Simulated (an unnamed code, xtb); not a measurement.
PBE against CCSD(T) for Li(OH), multiplicity 1. Each level is taken at its own relaxed geometries (xtb for GFN1-xTB, GFN2-xTB; the unnamed code for the rest; where no basis is named, def2-TZVP; correlated levels with the program's default frozen cores; DFT functionals carry a dispersion term only where D3 is named; B3LYP without a tag has the VWN-RPA local term).

The structure compared is the lowest at CCSD(T) among those that both levels reach and that pass the checks made (modes over 15 cm⁻¹, clear bonding, no singlet with degenerate open orbitals and, where defined, T1 under 0.022 for singlets or 0.03 for open shells and <S²> within 0.1 of the pure value). Its geometry at CCSD(T):

```xyz
3

Li    -0.8476    -0.7910    -0.7290
O      0.1295     0.1203     0.1114
H      0.7181     0.6708     0.6177
```
Charge 0, spin multiplicity 1.

| quantity | GFN1-xTB | GFN2-xTB | B3LYP/6-31G* | HF/6-31G* | HF | PBE | MP2 | CCSD(T) | PBE − CCSD(T) |
|---|---|---|---|---|---|---|---|---|---|
| mean O–H bond (Å) | 0.955 | 0.949 | 0.958 | 0.938 | 0.932 | 0.959 | 0.953 | 0.952 | +0.008 |
| mean O–Li bond (Å) | 1.538 | 1.524 | 1.585 | 1.592 | 1.572 | 1.580 | 1.582 | 1.578 | +0.002 |
| highest mode (cm⁻¹) | 3750 | 3802 | 3924 | 4251 | 4306 | 3893 | 4002 | 3997 | -104 |
| harmonic zero-point energy (kcal/mol) | 8.14 | 7.96 | 7.74 | 8.33 | 8.68 | 7.99 | 8.21 | 8.18 | -0.19 |

The ab initio and DFT runs are restricted. Only some starts were tried; other isomers or loose complexes may lie lower. Modes are matched by rank, not by symmetry. 

CCSD(T) is a level with limits of its own, so these are differences from it and not errors. Differences are taken before rounding.
MP2, CCSD(T): Frozen core orbitals: 1, fewer than the noble-gas cores hold.
Bonds are judged by distance (1.2 times the sum of covalent radii, 1.32 for bridging hydrogen, 1.5 where pieces are held stiffly; atoms across a flat four-ring of two O, N, S or halogen bridges, and doubly bridged s-block atoms, are not joined).
